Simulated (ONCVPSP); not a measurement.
## Cm (Z = 96): excitation energies, all-electron against ONCV

```
Element                 : curium (Cm)
Generator               : ONCVPSP 4.0.1
Type                    : optimised norm-conserving Vanderbilt (ONCV)
Functional              : BLYP
Relativity              : scalar-relativistic
Frozen core             : [Xe] 4f14 5d10
Valence charge          : 18
Reference configuration : 5f7 6s2 6p6 6d1 7s2
Partial waves           : 6s+7s: rc 2.10 bohr, ncon 4, nbas 9, qcut 7.1 1/bohr, 3 projectors, debl 3.7 Ha; 6p: rc 2.00 bohr, ncon 4, nbas 7, qcut 5.5 1/bohr, 2 projectors, debl 0.9 Ha; 6d: rc 4.00 bohr, ncon 4, nbas 8, qcut 4.1 1/bohr, 2 projectors, debl 3.4 Ha; 5f: rc 1.30 bohr, ncon 3, nbas 8, qcut 13.3 1/bohr, 2 projectors, debl 1.1 Ha
Local potential         : polynomial inside 1.00 bohr (lpopt 5, dvloc0 0 Ha)
Core correction         : Teter function, fcfact 3.25, rcfact 1.7
```

In the p channel the program set the typed energies aside and used -0.946, 0.250 Ha.

Energies are relative to the spin-unpolarised reference configuration 5f7 6s2 6p6 6d1 7s2; without spin polarisation the order of configurations can differ from experiment. Not all tests gave a result: 1 of 4 tests not solved or not reliable.

| valence configuration | charge | ΔE all-electron (eV) | error AE − PS (meV) |
| --- | --- | --- | --- |
| 5f7 6s2 6p6 6d1 7s1 | +1 | 7.084 | -5.9 |
| 5f7 6s2 6p6 6d1 7s0 | +2 | 20.003 | -23 |
| 5f7 6s1 6p6 6d1 7s2 | +1 | 61.149 | -131 |

Levels in the configuration 5f7 6s2 6p6 6d1 7s1:

```csv
level,all-electron (eV),pseudo (eV)
5f,-12.992,-13.008
6s,-62.317,-62.327
6p,-32.182,-32.186
6d,-7.761,-7.762
7s,-9.899,-9.904
```

Note: ghosts flagged at negative energy: s at -423.9 eV, p at -126.5 eV; GHOST(+) flagged for d at 383.7 eV, s at 406.5 eV. A true bound ghost makes a file unfit for plane-wave use.

The ONCVPSP run behind this needed 7.9 s on one thread (processor not recorded).
